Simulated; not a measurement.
## ThOSe in a box, plane waves

DFT PBE, scalar-relativistic, plane waves, PAW, molecule in a box. The geometry was relaxed with Gaussian bases (PBE; Th Stuttgart RSC 1997 with ECP60, O def2-SVP, Se def2-SVP).

```yaml
crystal:
  lattice:
    - [10.26, 0.0, 0.0]
    - [0.0, 9.0, 0.0]
    - [0.0, 0.0, 12.78]
  atoms:
    - { symbol: Th, position: [0.43859649, 0.5, 0.54021205] }
    - { symbol: O, position: [0.56168421, 0.50037111, 0.64825978] }
    - { symbol: Se, position: [0.53498733, 0.50029111, 0.35211268] }
basis:
  ecutwfc: 420
  ecutrho_ratio: 4
kpoints:
  mp_grid: { grid: [1, 1, 1] }
hamiltonian:
  xc: pbe
scf:
  occupations: { method: gaussian, width: 0.01 }
output:
  forces: true
  eigenvalues: true
  populations: true
  hubbard: { sites: [{ species: Th, l: f }] }
```

Command:
```sh
dft run input.yaml --threads 4 --pin off --max-ram 8192MiB --backend cpu --events-out ev --progress --plain --runs-dir out
```
It took 1.3 s on 4 threads of Arm Neoverse V2, on a shared host, peak memory 0.77 GiB.

(1) How does the SCF go?

(2) Which levels lie next to the highest filled one (eV, counted from it)?

(3) How is the f shell of Th1 filled?

(4) What forces are left at this geometry, relaxed with Gaussian bases (eV/Å)?

## Answers

(1) 
```
SCF iter   1: F=—  HF=-19270.367476 eV  |F-HF|=—  |Δ(HF+E_count)|=         —  Δρ=3.18e-3
preconditioner: auto → Resta (q_TF=auto, 1.511 Å⁻¹)  ε∞=1.8  [insulator: Δε(μ)=1.778 eV  Ē_g=4.068 eV  σ=0.010 eV  W_gap=1.00  n_s
SCF iter   2: F=—  HF=-19270.349285 eV  |F-HF|=—  |Δ(HF+E_count)|=   1.82e-2  Δρ=3.19e-3
SCF iter   3: F=—  HF=-19270.328491 eV  |F-HF|=—  |Δ(HF+E_count)|=   2.08e-2  Δρ=1.21e-3
SCF iter   4: F=—  HF=-19270.338727 eV  |F-HF|=—  |Δ(HF+E_count)|=   1.02e-2  Δρ=6.91e-4
SCF iter   5: F=—  HF=-19270.341666 eV  |F-HF|=—  |Δ(HF+E_count)|=   2.94e-3  Δρ=2.42e-4
SCF iter   6: F=—  HF=-19270.342251 eV  |F-HF|=—  |Δ(HF+E_count)|=   5.86e-4  Δρ=6.76e-5
SCF iter   7: F=—  HF=-19270.342590 eV  |F-HF|=—  |Δ(HF+E_count)|=   3.39e-4  Δρ=1.60e-5
SCF iter   8: F=—  HF=-19270.342607 eV  |F-HF|=—  |Δ(HF+E_count)|=   1.70e-5  Δρ=3.07e-6
SCF iter   9: F=-19270.342608 eV  HF=-19270.342608 eV  |F-HF|=8.14e-8  |Δ(HF+E_count)|=   4.15e-7  Δρ=6.67e-7
```

(2) Filled: -16.96, -16.88, -13.00, -9.90, -2.81, -2.75, -2.22, -0.48, -0.33, 0.00. Empty: 1.47, 2.49, 2.54, 2.88.

(3) Natural occupations, full = 1; each spin alike: 0.00, 0.00, 0.03, 0.04, 0.08, 0.11, 0.16; in all 0.84 e.

(4) 
```
Th   0.09  0.00  0.15
O   -0.11  0.00 -0.16
Se   0.02  0.00  0.01
```
